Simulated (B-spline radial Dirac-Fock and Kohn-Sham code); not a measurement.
# X-ray scattering factor of Es¹⁰⁺

System: einsteinium as Es¹⁰⁺ in the configuration [Xe] 4f14 5d10 5f7 6s2 6p2.

Model: configuration-average Dirac-Fock orbitals. Program: a radial atomic solver. f₀ is the Fourier transform of the spherical electron density, S the Waller-Hartree incoherent function, and s = sin θ/λ.

```
s (Å⁻¹)      f₀       S
      0  89.000   0.000
   0.07  88.001   0.973
   0.08  87.700   1.258
    0.1  86.991   1.918
   0.13  85.673   3.098
   0.16  84.084   4.441
    0.2  81.624   6.374
   0.25  78.152   8.839
   0.31  73.680  11.671
   0.38  68.421  14.707
   0.47  62.083  18.279
   0.59  54.832  22.744
   0.73  48.093  27.640
   0.91  41.474  33.337
   1.14  35.103  39.702
   1.41  29.246  45.724
   1.76  23.211  51.479
   2.19  18.022  57.029
   2.72  14.469  62.790
   3.38  12.014  68.433
   4.21   9.452  73.224
   5.23   6.941  77.025
   6.51   5.273  80.224
```

f₀ starts at the number of electrons, 89, and has fallen to half at s ≈ 0.83 Å⁻¹. The sum of ⟨r²⟩ over the electrons is 28.09 bohr².

Values without a named source are computed, but for edge energies of neutral atoms, which are taken from tables.
